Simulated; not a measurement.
Program: an electronic-structure code. Geometries: PBE0-D4/def2-TZVP. ΔE: electronic, gas phase. CCSD(T)/CBS adds triple-zeta CCSD(T) − MP2 to the extrapolated MP2 energy (def2 sets, frozen cores). DFT in def2-TZVPP. B3LYP here is the variant with VWN-RPA as its local correlation; programs differ in this. One conformer a species, not always the lowest.

Consider the cleavage of the Al–Si bond: `F[Si](F)(F)[AlH2]` + `OC[SiH](F)F` → `F[SiH](F)C[O][AlH2]` + `F[SiH](F)F`.

CCSD(T)/CBS gives -1.59 eV.

**Question.** Another level gave -1.33 eV. Which?
A. PBE/def2-TZVPP
B. PBE0/def2-TZVPP
C. B3LYP/def2-TZVPP
D. CCSD(T)/def2-TZVPP

**Answer.** A. PBE -1.33, PBE0 -1.40, CCSD(T)/def2-TZVPP -1.62, B3LYP -1.57 eV.

Largest T1 diagnostic among the species: 0.013.

From PBE to PBE0 (25 % exact exchange), in def2-TZVPP and without D4, ΔE moves by −0.07 eV.

CCSD(T)/CBS has its own doubt, a few kJ/mol and more with outer-core shells, so smaller differences from it don't rank the levels.

Wall times of runs on species here: CCSD(T)/def2-TZVPP single point (4 runs), 25 s to 5.3 min each. They ran on 2 to 4 threads of Arm Neoverse V1 or Arm Neoverse V2 (where recorded). Some shared hosts; development build.
